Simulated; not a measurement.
Reactions of CdH4O2Si (`[OH][Cd][O][SiH3]`).

Program: an electronic-structure code. Geometries: PBE0-D4/def2-TZVP. ΔE: electronic, gas phase. CCSD(T)/CBS adds triple-zeta CCSD(T) − MP2 to the extrapolated MP2 energy (def2 sets, frozen cores). This one scheme is used for every species. Elements past krypton have def2 core potentials. For Br, Cd outer-core shells are correlated without core-valence functions, which leaves a few kJ/mol of doubt a bond. Scalar relativity is left out up to krypton. One conformer a species, not always the lowest.

(1) Order these by ΔE at CCSD(T)/CBS, lowest first. (Best estimate.)
A. `[OH][Cd][O][SiH3]` + CH₃OH → `C[O][Cd][OH]` + `O[SiH3]`
B. `[OH][Cd][O][SiH3]` + `C=C(N)Br` → `C=C(Br)N[SiH3]` + `[OH][Cd][OH]`
C. `[OH][Cd][O][SiH3]` + `[CH3][AlH][SiH3]` → `[CH3][Al]([SiH3])[SiH3]` + `[OH][Cd][OH]`
D. `[OH][Cd][O][SiH3]` + CH₃SH → `C[S][Cd][OH]` + `O[SiH3]`
E. `[OH][Cd][O][SiH3]` + `[OH][AlH][SiH3]` → `[SiH3][O][AlH][SiH3]` + `[OH][Cd][OH]`

Largest T1 diagnostic: 0.017, for `C[O][Cd][OH]`.

Results:

(1) D (-0.57 eV), E (-0.02 eV), A (+0.33 eV), B (+0.57 eV), C (+1.00 eV).

Wall-clock times of runs on species here: PBE0-D4/def2-TZVP vibrational analysis (11 runs), 7.5 s to 2.6 min each. They ran on 2 to 4 threads of various AMD EPYC, Arm Neoverse and Intel Xeon processors (where recorded), plus one NVIDIA H100 GPU for one of the runs. Some shared hosts and GPUs; development build.
